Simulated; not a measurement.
A set of 12 reactions (hydrolysis), with CCSD(T)/CBS values in kJ/mol:

```csv
reaction,ΔE
`CC/C=C(\F)Cl` + H₂O → `O/C=C(/F)Cl` + `CC`,54.3
`CB/C=C/Cl` + H₂O → `CB/C=C/O` + HCl,-1.2
`C[SiH](Cl)I` + H₂O → `C[SiH](O)Cl` + HI,-10.9
`C=C([BH][AlH2])OC` + H₂O → `C=C(O)OC` + `[BH2][AlH2]`,62.8
`CNC(N)O` + H₂O → `CNC(O)O` + NH₃,4.1
`CC[O][InH][Cl]` + H₂O → `[OH][InH][Cl]` + `CCO`,4.2
`ClCCCCl` + H₂O → `OCCCCl` + HCl,30.3
`C[N](C)[Hf]([I])([N](C)C)[N](C)C` + H₂O → `C[N](C)[Hf]([OH])([N](C)C)[N](C)C` + HI,69.9
`[CH3][Al]([CH3])[CH2]Cl` + H₂O → `[CH3][Al]([CH3])[OH]` + `CCl`,-131.6
`[F][Zn][CH2]BCl` + H₂O → `OBCl` + `[CH3][Zn][F]`,-100.9
`N[CH]([SiH3])[SbH2]` + H₂O → `[OH][SbH2]` + `NC[SiH3]`,-10.9
`COC(=O)O` + H₂O → `O=C(O)O` + CH₃OH,17.9
```

Calculated with an electronic-structure code (gas phase, PBE0-D4/def2-TZVP geometries, no zero-point term in ΔE). CBS: MP2 limit from def2 TZ/QZ plus the TZ coupled-cluster correction, frozen cores. This one scheme is used for every species. Double bonds are as drawn, so ΔE can hold a change between cis and trans. Functionals use def2-TZVPP. B3LYP here is the variant with VWN-RPA as its local correlation; programs differ in this. Elements past krypton have def2 core potentials. For Hf, I, In, Sb outer-core shells are correlated without core-valence functions, which leaves a few kJ/mol of doubt a bond. Scalar relativity is left out up to krypton. Each species was taken in one conformer, which may not be the lowest. Close contacts that the SMILES don't draw, and that count in the energies: Cl···Al 2.50 Å in `[CH3][Al]([CH3])[CH2]Cl`.

(1) Give the mean, mean absolute and largest difference (level minus CCSD(T)/CBS, kJ/mol) for: PBE-D4, PBE0-D4, B3LYP-D4, ωB97X-V, ωB97M-V, B2PLYP, PBE0, B3LYP, HF/def2-TZVPP, MP2/def2-TZVPP, SCS-MP2/def2-TZVPP, CCSD/def2-TZVPP, MP2/CBS(def2), CCSD/CBS(def2). (An estimate is asked.)

The largest T1 diagnostic in the set is 0.016, for `[CH3][Zn][F]` (customary mark 0.02).

CCSD(T)/CBS is a level of theory with its own doubt, and the functionals carry their triple-zeta basis error, so these figures describe this set and don't rank the functionals.

Results:

(1) Computed: 
```
             level   mean  mean absolute  largest
            PBE-D4   -5.0            6.6    -18.3
           PBE0-D4   -4.5            5.6    -12.9
          B3LYP-D4   -9.0            9.0    -19.5
           ωB97X-V  -10.4           10.4    -19.8
           ωB97M-V   -8.2            8.2    -14.4
            B2PLYP  -10.2           10.2    -15.8
              PBE0   -8.3            8.3    -16.2
             B3LYP  -15.7           15.7    -26.2
     HF/def2-TZVPP  -19.3           19.3    -41.0
    MP2/def2-TZVPP    1.1            2.5      9.1
SCS-MP2/def2-TZVPP   -4.4            4.4     -9.1
   CCSD/def2-TZVPP   -6.8            6.8    -14.2
     MP2/CBS(def2)    5.1            5.4     14.3
    CCSD/CBS(def2)   -2.8            2.8     -6.9
```

Wall-clock times of runs on species here (2 to 30 atoms): PBE-D4/def2-TZVPP single point (35 runs), 0.25 to 5.5 s each on 2 to 11 threads, plus one NVIDIA H100 GPU for 2 of the runs; B3LYP-D4/def2-TZVPP single point (35 runs), 0.25 to 10 s each on 2 to 11 threads, plus one NVIDIA H100 GPU for 2 of the runs; B97M-V/def2-TZVPP single point (25 runs), 0.55 to 21 s each on 2 to 11 threads, plus one NVIDIA H100 GPU for 2 of the runs; wB97M-V/def2-TZVPP single point (35 runs), 0.55 to 25 s each on 2 to 11 threads, plus one NVIDIA H100 GPU for 2 of the runs; PBE0-D4/def2-TZVP relaxation (35 runs), 0.65 s to 1.9 min each on 2 to 11 threads, plus one NVIDIA H100 GPU for 2 of the runs; CCSD(T)/def2-TZVPP single point (33 runs), 0.25 s to 21 min each on 2 to 11 threads, plus one NVIDIA H100 GPU for 2 of the runs. They ran on various AMD EPYC, Arm Neoverse and Intel Xeon processors (where recorded). Some hosts were shared, and the program was a development build.
